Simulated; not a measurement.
Reactions of `NC[SiH](O)F`.

Gas-phase electronic energies from the program, PBE0-D4/def2-TZVP geometries. CCSD(T)/CBS is the MP2 limit (def2-TZVPP, def2-QZVPP) plus CCSD(T) − MP2 in def2-TZVPP, frozen cores. This one scheme is used for every species. DFT in def2-TZVPP. B3LYP here is the variant with VWN-RPA as its local correlation; programs differ in this. def2 core potentials past Kr. For Br, I, Se outer-core shells are correlated without core-valence functions, which leaves a few kJ/mol of doubt a bond. Scalar relativity is left out up to krypton. One conformer a species, not always the lowest.

```
                                             reaction  MP2/CBS(def2) (kJ/mol)  B3LYP-D4 (kJ/mol)  CCSD(T)/CBS(def2) (kJ/mol)
                       `NC[SiH](O)F` → `NC(F)[SiH2]O`                     230                208                         221
`NC[SiH](O)F` + `FC(Br)I` → `NC[SiH](O)Br` + `FC(F)I`                      49                 35                          43
            `NC[SiH](O)F` + H₂O → `NC[SiH](O)O` + H–F                      42                 46                          44
 `NC[SiH](O)F` + `C[SeH]` → `C[Se][SiH](O)F` + CH₃NH₂                     -77                -70                         -71
            `NC[SiH](O)F` + H₂O → `OC[SiH](O)F` + NH₃                      26                 16                          22
               `NC[SiH](O)F` + H₂ → `NC[SiH2]F` + H₂O                     100                 98                          96
                       `NC[SiH](O)F` → `NC(F)O[SiH3]`                     250                222                         238
               `NC[SiH](O)F` + H₂ → `NC[SiH2]O` + H–F                     139                140                         136
           `NC[SiH](O)F` + HCl → `O[SiH](F)CCl` + NH₃                     -25                -20                         -22
                       `NC[SiH](O)F` → `C[Si](N)(O)F`                    -178               -169                        -172
```

Largest T1 diagnostic: 0.012, for `NC(F)[SiH2]O`.

Wall-clock times of runs on species here (2 to 12 atoms): CCSD(T)/def2-QZVPP single point (5 runs), 0.15 to 10 s each on 2 threads; B3LYP-D4/def2-TZVPP single point (20 runs), 0.1 to 10 s each on 2 to 4 threads; PBE0-D4/def2-TZVP relaxation (20 runs), 0.15 to 55 s each on 2 to 4 threads, plus one NVIDIA H100 GPU for one of the runs; CCSD(T)/def2-TZVPP single point (20 runs), 0.1 s to 6.1 min each on 2 to 4 threads, plus one NVIDIA H100 GPU for one of the runs. They ran on various AMD EPYC, Arm Neoverse and Intel Xeon processors (where recorded). Some hosts and some GPUs were shared, and the program was a development build.
